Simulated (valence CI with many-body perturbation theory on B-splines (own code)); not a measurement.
# Forbidden lines of Ds⁹⁶⁺

Computed by valence CI with perturbative core correlation (CI+MBPT): four valence electrons over a frozen Dirac-Fock core [Ne], radial functions for each j: 11 s, 11 p, 10 d, 8 f, 5 g, 2 h, with the one-electron correlation potential Σ1, the two-electron term Σ2, the three-electron term Σ3, Breit, model QED; selected CI, second order for the rest, scaled by the run's own slope (own B-spline code, finite nucleus).

The last digits are not significant, and no measured levels were compared; by estimate large intervals hold to a few tenths of a per cent, small ones and those within an open d or f shell to about a per cent. Among the levels kept, up to 720 cm⁻¹ of a level comes from second order outside the variational space, and about a tenth of that is noise between levels of different J, which matters for small intervals.

Lines 1 to 50 of 59 in falling wavelength, among levels below 77105 × 10³ cm⁻¹, chosen from the decays that carry over 1 % of a level's rate. Wavelengths and rates use the calculated energies. Electric multipoles are in the length gauge, E1 and E2 with the static RPA response of the core. S is in atomic units (e²a₀⁴ for E2 and M2, e²a₀⁶ for E3), for M1 in squared Bohr magnetons. Weak lines are less certain than strong ones. Lines between different terms over intervals too small for the method are left out, as are lines whose strength nearly cancels.

Levels are named by their leading jj configuration (3d3/2^4 stands for four electrons in 3d with j = 3/2), which in mixed levels can hold well under half, so a name can repeat and another be missing. Letters in brackets count levels of one name in rising energy.

```csv
λ vac (nm),Upper,Lower,Type,A (s⁻¹),S (a.u.)
2.498,(3s 3p1/2 3p3/2 3d5/2) J=5,(3s 3p1/2 3p3/2 3d3/2) J=4,M1,7.14e+08,4.54e+00
0.4728,(3s 3p1/2 3p3/2 3d5/2) J=4 [a],(3s 3p1/2^2 3d5/2) J=3,M1,8.25e+10,2.91e+00
0.4681,(3s 3p1/2 3p3/2 3d3/2) J=3 [a],(3s 3p1/2^2 3d3/2) J=2,M1,4.34e+10,1.16e+00
0.4680,(3s 3p1/2 3p3/2 3d3/2) J=0,(3s 3p1/2^2 3d3/2) J=1,M1,8.51e+10,3.23e-01
0.4674,(3s 3p1/2 3p3/2 3d3/2) J=1 [a],(3s 3p1/2^2 3d3/2) J=1,M1,7.99e+10,9.07e-01
0.4663,(3s 3p1/2 3p3/2 3d5/2) J=5,(3s 3p1/2^2 3d5/2) J=3,E2,1.26e+10,2.74e-04
0.4644,(3s 3p1/2 3p3/2 3d5/2) J=1 [a],(3s 3p1/2^2 3d5/2) J=2,M1,7.59e+10,8.46e-01
0.4640,(3s 3p1/2 3p3/2 3d5/2) J=3 [a],(3s 3p1/2^2 3d5/2) J=3,M1,5.50e+10,1.43e+00
0.4632,(3s^2 3p3/2 3d5/2) J=4,(3s^2 3p1/2 3d5/2) J=3,M1,7.81e+10,2.59e+00
0.4632,(3s^2 3p3/2 3d5/2) J=4,(3s^2 3p1/2 3d5/2) J=3,E2,5.33e+09,9.14e-05
0.4630,(3s 3p1/2 3p3/2 3d3/2) J=4,(3s 3p1/2^2 3d3/2) J=2,E2,1.40e+10,2.39e-04
0.4624,(3s^2 3p3/2 3d5/2) J=4,(3s^2 3p1/2 3d5/2) J=2,E2,9.97e+09,1.69e-04
0.4611,(3s^2 3p1/2 3p3/2) J=1,(3s^2 3p1/2^2) J=0,M1,1.03e+11,1.12e+00
0.4592,(3s^2 3p3/2 3d5/2) J=2,(3s^2 3p1/2 3d5/2) J=2,M1,6.08e+10,1.09e+00
0.4589,(3s^2 3p1/2 3p3/2) J=2,(3s^2 3p1/2^2) J=0,E2,1.31e+10,1.19e-04
0.4581,(3s^2 3p3/2^2) J=2,(3s^2 3p1/2 3p3/2) J=2,M1,7.82e+10,1.39e+00
0.4581,(3s^2 3p3/2^2) J=2,(3s^2 3p1/2 3p3/2) J=2,E2,2.31e+10,2.08e-04
0.4560,(3s^2 3p3/2^2) J=2,(3s^2 3p1/2 3p3/2) J=1,M1,7.82e+10,1.37e+00
0.4560,(3s^2 3p3/2^2) J=2,(3s^2 3p1/2 3p3/2) J=1,E2,9.96e+09,8.77e-05
0.4525,(3s^2 3p3/2^2) J=0,(3s^2 3p1/2 3p3/2) J=2,E2,3.44e+10,5.83e-05
0.4509,(3s^2 3p3/2 3d5/2) J=1,(3s^2 3p1/2 3d5/2) J=2,M1,7.93e+10,8.09e-01
0.4504,(3s^2 3p3/2^2) J=0,(3s^2 3p1/2 3p3/2) J=1,M1,1.61e+11,5.46e-01
0.3671,(3s 3p1/2 3p3/2 3d3/2) J=4,(3s^2 3p1/2 3p3/2) J=2,E2,2.86e+10,1.53e-04
0.3658,(3s 3p1/2 3d3/2 3d5/2) J=5,(3s^2 3p1/2 3d5/2) J=3,E2,3.41e+10,2.20e-04
0.3655,(3s 3p1/2 3d3/2^2) J=3,(3s^2 3p1/2 3d3/2) J=2,E2,4.61e+10,1.88e-04
0.3645,(3s 3p1/2^2 3d3/2) J=2,(3s^2 3p1/2^2) J=0,E2,3.58e+10,1.03e-04
0.3635,(3p1/2^2 3d3/2^2) J=2,(3s 3p1/2^2 3d3/2) J=2,E2,6.87e+10,1.95e-04
0.3631,(3p1/2^2 3d3/2 3d5/2) J=4,(3s 3p1/2^2 3d5/2) J=2,E2,3.36e+10,1.70e-04
0.3628,(3p1/2^2 3d3/2 3d5/2) J=3,(3s 3p1/2^2 3d5/2) J=3,E2,2.99e+10,1.18e-04
0.3621,(3p1/2^2 3d3/2^2) J=2,(3s 3p1/2^2 3d3/2) J=1,E2,3.14e+10,8.71e-05
0.3608,(3p1/2^2 3d3/2 3d5/2) J=2,(3s 3p1/2^2 3d5/2) J=3,E2,4.05e+10,1.11e-04
0.3597,(3p1/2^2 3d3/2 3d5/2) J=1,(3s 3p1/2^2 3d5/2) J=3,E2,4.85e+10,7.82e-05
0.3588,(3p1/2^2 3d3/2^2) J=0,(3s 3p1/2^2 3d3/2) J=2,E2,1.05e+11,5.60e-05
0.3175,(3s 3p1/2 3d5/2^2) J=2 [a],(3s^2 3p1/2 3d5/2) J=2,E2,7.41e+10,1.07e-04
0.3160,(3s 3p1/2 3p3/2 3d5/2) J=1 [a],(3s^2 3p1/2 3p3/2) J=1,E2,9.61e+10,8.11e-05
0.3157,(3p1/2^2 3d5/2^2) J=4,(3s 3p1/2^2 3d5/2) J=2,E2,6.79e+10,1.71e-04
0.3154,(3s 3p1/2 3d3/2 3d5/2) J=3 [b],(3s^2 3p1/2 3d3/2) J=2,E2,1.02e+11,1.99e-04
0.3153,(3s 3p1/2 3d5/2^2) J=4 [b],(3s^2 3p1/2 3d5/2) J=3,E2,1.91e+11,4.78e-04
0.3153,(3p1/2^2 3d3/2 3d5/2) J=3,(3s 3p1/2^2 3d3/2) J=2,E2,6.25e+10,1.22e-04
0.3148,(3s 3p1/2 3d3/2 3d5/2) J=4 [c],(3s^2 3p1/2 3d3/2) J=2,E2,1.15e+11,2.85e-04
0.3147,(3s 3p1/2 3d5/2^2) J=3 [b],(3s^2 3p1/2 3d5/2) J=2,E2,1.65e+11,3.18e-04
0.3145,(3s 3p1/2^2 3d5/2) J=2,(3s^2 3p1/2^2) J=0,E2,1.27e+11,1.74e-04
0.3144,(3s 3p1/2 3d5/2^2) J=2 [b],(3s^2 3p1/2 3d5/2) J=3,E2,1.51e+11,2.07e-04
0.3144,(3s 3p1/2 3d3/2 3d5/2) J=2 [b],(3s^2 3p1/2 3d3/2) J=2,E2,1.06e+11,1.45e-04
0.3143,(3p1/2^2 3d5/2^2) J=2,(3s 3p1/2^2 3d5/2) J=2,E2,1.61e+11,2.20e-04
0.3142,(3p1/2^2 3d3/2 3d5/2) J=3,(3s 3p1/2^2 3d3/2) J=1,E2,4.00e+10,7.65e-05
0.3139,(3s 3p1/2 3d5/2^2) J=1 [a],(3s^2 3p1/2 3d5/2) J=2,E2,1.40e+11,1.15e-04
0.3137,(3p1/2^2 3d5/2^2) J=4,(3s 3p1/2^2 3d5/2) J=3,E2,1.31e+11,3.19e-04
0.3136,(3s 3p1/2 3d5/2^2) J=0,(3s^2 3p1/2 3d5/2) J=2,E2,1.11e+11,3.00e-05
0.3136,(3s 3p1/2 3d3/2 3d5/2) J=1 [b],(3s^2 3p1/2 3d3/2) J=2,E2,1.17e+11,9.47e-05
```

Cost: the calculation behind this needed 84 s on one thread of Intel Xeon 6975P-C (Granite Rapids). The host was shared, so the time is rough.
